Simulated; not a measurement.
Consider the substitution at a C–B bond: `C=CB[SiH2][SiH3]` + `CCCCO` → `C=COCCCC` + `B[SiH2][SiH3]`.

Isolated molecules relaxed with PBE0-D4/def2-TZVP; ΔE leaves out vibrations. CBS: MP2 limit from def2 TZ/QZ plus the TZ coupled-cluster correction, frozen cores. Functionals use def2-TZVPP. B3LYP here is the variant with VWN-RPA as its local correlation; programs differ in this. Each species was taken in one conformer, which may not be the lowest.

`C=CB[SiH2][SiH3]`:

```xyz
14

C    -2.854   -0.553   -0.602
C    -1.541   -0.452   -0.852
B    -0.716    0.691   -0.244
Si    1.263    0.870   -0.484
Si    2.222   -0.341    1.287
H    -3.351    0.168    0.041
H    -3.475   -1.342   -1.019
H    -1.093   -1.201   -1.504
H    -1.290    1.465    0.472
H     1.766    2.270   -0.391
H     1.777    0.267   -1.749
H     1.771    0.204    2.596
H     1.811   -1.770    1.211
H     3.709   -0.277    1.238
```

`CCCCO`:

```xyz
15

C     1.085   -1.744   -0.634
C     0.520   -0.754    0.369
C    -0.202    0.410   -0.290
C    -0.776    1.391    0.712
O    -1.398    2.506    0.108
H     0.292   -2.173   -1.253
H     1.601   -2.568   -0.137
H     1.800   -1.260   -1.305
H    -0.168   -1.271    1.048
H     1.329   -0.365    0.998
H    -1.014    0.024   -0.922
H     0.481    0.948   -0.957
H     0.025    1.802    1.334
H    -1.472    0.870    1.387
H    -2.105    2.184   -0.458
```

`C=COCCCC`:

Cartesian coordinates in Å:
```
C 2.595 -0.667 1.571
C 2.218 -0.982 0.335
O 0.980 -0.967 -0.184
C -0.069 -0.562 0.675
C -1.365 -0.592 -0.100
C -1.395 0.328 -1.315
C -1.230 1.801 -0.979
H 3.643 -0.732 1.825
H 1.909 -0.348 2.343
H 2.935 -1.300 -0.414
H 0.146 0.443 1.060
H -0.117 -1.242 1.536
H -2.169 -0.319 0.593
H -1.558 -1.622 -0.415
H -0.612 0.020 -2.013
H -2.346 0.178 -1.835
H -0.249 2.012 -0.549
H -1.330 2.420 -1.873
H -1.987 2.132 -0.261
```

`B[SiH2][SiH3]`:

```xyz
10

B     1.160    0.725   -1.318
Si   -0.638    0.054   -0.797
Si   -0.342   -0.533    1.465
H     1.462    1.869   -1.148
H     2.002   -0.025   -1.714
H    -1.081   -1.172   -1.518
H    -1.726    1.070   -0.851
H     0.038    0.661    2.266
H     0.731   -1.554    1.602
H    -1.606   -1.094    2.014
```

| level | ΔE (kJ/mol) |
| --- | --- |
| PBE0-D4 | 67.6 |
| B3LYP-D4 | 65.5 |
| B2PLYP | 69.4 |
| PBE0 | 69.8 |
| B3LYP | 69.2 |
| HF/def2-TZVPP | 69.4 |
| MP2/def2-TZVPP | 71.4 |
| SCS-MP2/def2-QZVPP | 71.9 |

(1) What does CCSD(T)/CBS give? (An estimate is asked.)

Largest T1 diagnostic among the species: 0.014.

Answers

(1) Computed: +71.8 kJ/mol. The listed levels differ from it by -4.2, -6.3, -2.4, -2.0, -2.6, -2.4, -0.4, 0.1 kJ/mol.

The D4 term adds −3.7 kJ/mol with B3LYP and −2.2 kJ/mol with PBE0; it sums over pairs of atoms, weighted by their polarisabilities, and B3LYP, whose exchange is more repulsive, gets the larger term.

CCSD(T)/CBS has its own doubt, a few kJ/mol and more with outer-core shells, so smaller differences from it don't rank the levels.

Wall times of runs on species here (10 to 19 atoms): PBE0-D4/def2-TZVPP single point (4 runs), 3.4 to 14 s each on 2 to 4 threads, plus one NVIDIA H100 GPU for one of the runs; B3LYP-D4/def2-TZVPP single point (4 runs), 6 to 12 s each on 2 to 4 threads, plus one NVIDIA H100 GPU for one of the runs; PBE0-D4/def2-TZVP relaxation (4 runs), 19 to 41 s each on 2 to 4 threads, plus one NVIDIA H100 GPU for one of the runs; MP2/def2-QZVPP single point (4 runs), 17 to 47 s each on 2 to 4 threads, plus one NVIDIA H100 GPU for one of the runs; PBE0-D4/def2-TZVP vibrational analysis (2 runs), 2 to 3.7 min each on 2 to 4 threads; CCSD(T)/def2-TZVPP single point (4 runs), 41 s to 16 min each on 2 to 4 threads, plus one NVIDIA H100 GPU for one of the runs. They ran on AMD EPYC 7R13 or Arm Neoverse V1. The hosts and some GPUs were shared, and the program was a development build.
